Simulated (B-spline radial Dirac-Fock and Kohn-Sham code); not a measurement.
Elastic scattering of 12.6 keV electrons by neutral livermorium

The computed values come from a B-spline atomic structure program: relativistic (Dirac) partial waves in the static field of the Dirac-Fock atom with Furness-McCarthy exchange, without polarisation or absorption potentials.

Input file task.json (cfg lists n, l and occupation; rrms is the nuclear radius in fm):

```json
{"items": [{
  "Z": 116,
  "q": 0,
  "cfg": [[1, 0, 2], [2, 0, 2], [2, 1, 6], [3, 0, 2], [3, 1, 6], [3, 2, 10], [4, 0, 2], [4, 1, 6], [4, 2, 10], [4, 3, 14], [5, 0, 2], [5, 1, 6], [5, 2, 10], [5, 3, 14], [6, 0, 2], [6, 1, 6], [6, 2, 10], [7, 0, 2], [7, 1, 4]],
  "A": 293,
  "rrms": 6.1226,
  "do": "elastic",
  "energies": [[12600.0, 0]],
  "theta": [5, 10, 15, 20, 25, 30, 35, 40, 45, 50, 55, 60, 65, 70, 75, 80, 85, 90, 95, 100, 105, 110, 115, 120, 125, 130, 135, 140, 145, 150, 155, 160, 165, 170, 175]
}]}
```

Run with: `python xray2_run.py task.json out`

```
θ (°)  dσ/dΩ (a₀²/sr)  Sherman function
    5            26.3             0.001
   10            3.49            -0.001
   15            1.09            -0.008
   20           0.491            -0.011
   25           0.257             0.005
   30           0.149             0.039
   35          0.0945             0.070
   40          0.0637             0.075
   45          0.0454             0.035
   50          0.0342            -0.047
   55          0.0275            -0.143
   60          0.0234            -0.212
   65          0.0208            -0.227
   70          0.0189            -0.185
   75          0.0172            -0.097
   80          0.0155             0.019
   85          0.0137             0.151
   90          0.0116             0.288
   95         0.00948             0.423
  100         0.00743             0.543
  105         0.00564             0.615
  110         0.00427             0.572
  115         0.00348             0.321
  120         0.00335            -0.103
  125         0.00391            -0.458
  130         0.00516            -0.600
  135         0.00702            -0.591
  140         0.00936            -0.523
  145          0.0120            -0.439
  150          0.0149            -0.358
  155          0.0177            -0.284
  160          0.0203            -0.218
  165          0.0225            -0.158
  170          0.0242            -0.102
  175          0.0253            -0.050
```

The total elastic cross section is 4.03 a₀², the first transport cross section 0.185 a₀² and the second, weighted with (3/2) sin²θ, 0.282 a₀². The mean deflection is ⟨1 − cos θ⟩ = 0.0458, and 1.3 % of the collisions scatter beyond 90°.

On this grid of angles the cross section has a minimum near 120°.
